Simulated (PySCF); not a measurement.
A species of formula C6H11O2P has this rotational fingerprint, computed with PBE0/pcSseg-1 in PySCF (dipole) on a GFN2-xTB geometry, gas phase:

- Rotational constants: A = 3253, B = 702.5, C = 688.7 MHz
- Dipole components: |μa| = 2.24 D, |μb| = 2.20 D, |μc| = 2.36 D
- Inertial defect: -140.96 u·Å²
- κ: -0.99

Question: Which candidate fits, each taken in the one conformer that was computed?
A. `[CH3:1]/[CH:2]=[CH:3]\[P@H:4](=[O:5])[CH2:6][C:7]([CH3:8])=[O:9]` with C2–C3–P4–O5 -73°, C3–P4–C6–C7 -172°, P4–C6–C7–C8 -98°
B. `[CH3:1][C:2](=[O:3])[CH2:4][P@@:5]1(=[O:6])[CH2:7][C@H:8]1[CH3:9]` with C1–C2–C4–P5 -87°, C2–C4–P5–O6 68°
C. `[CH3:1][C:2](=[O:3])[CH2:4][P:5]1(=[O:6])[CH2:7][CH2:8][CH2:9]1` with C1–C2–C4–P5 -92°, C2–C4–P5–O6 65°, C4–P5–C7–C8 91°, P5–C7–C8–C9 16°, C7–C8–C9–P5 -16°, C4–P5–C9–C8 -92°
D. `[CH:1]#[C:2][P@:3](=[O:4])([OH:5])[C:6]([CH3:7])([CH3:8])[CH3:9]` with C2–P3–O5–H 112°
E. `[CH3:1][P:2]1(=[O:3])[CH2:4][CH2:5][C:6](=[O:7])[CH2:8][CH2:9]1` with C1–P2–C4–C5 -170°, P2–C4–C5–C6 63°, C4–C5–C6–O7 111°, C5–C6–C8–C9 67°

Answer: A. It is C/C=C\[P@H](=O)CC(C)=O, a near-prolate asymmetric top, point group C1. The candidates at the same level (rigid rotor, commonest isotopes):

```tsv
SMILES	A (MHz)	B (MHz)	C (MHz)	μa (D)	μb (D)	μc (D)	Δ (u·Å²)	point group	rotor
C#C[P@](=O)(O)C(C)(C)C	1776	1269	1085	0.33	2.04	1.69	-217.35	C1	asymmetric top
CC(=O)CP1(=O)CCC1	2482	1046	895.9	1.60	0.78	2.83	-122.53	C1	asymmetric top
CP1(=O)CCC(=O)CC1	2599	1025	951.0	1.63	0.00	2.52	-156.28	Cs	near-prolate asymmetric top
C/C=C\[P@H](=O)CC(C)=O	3253	702.5	688.7	2.24	2.20	2.36	-140.96	C1	near-prolate asymmetric top
CC(=O)C[P@@]1(=O)C[C@H]1C	2037	1148	860.9	0.93	0.79	2.69	-101.41	C1	asymmetric top
```

`CC(=O)CP1(=O)CCC1` has B 49 % too high; `CC(=O)C[P@@]1(=O)C[C@H]1C` has B 63 % too high; `C#C[P@](=O)(O)C(C)(C)C` has B 81 % too high; `CP1(=O)CCC(=O)CC1` has B 46 % too high. No structure here is proved a minimum.

Run times: 5 timed runs behind this (PBE0/pcSseg-1 NMR shielding; inputs of 20 atoms) needed 39 s to 1.9 min of wall time each (median 55 s), on one thread of Arm Neoverse V1 (where recorded). Some hosts were shared, so the times are rough.
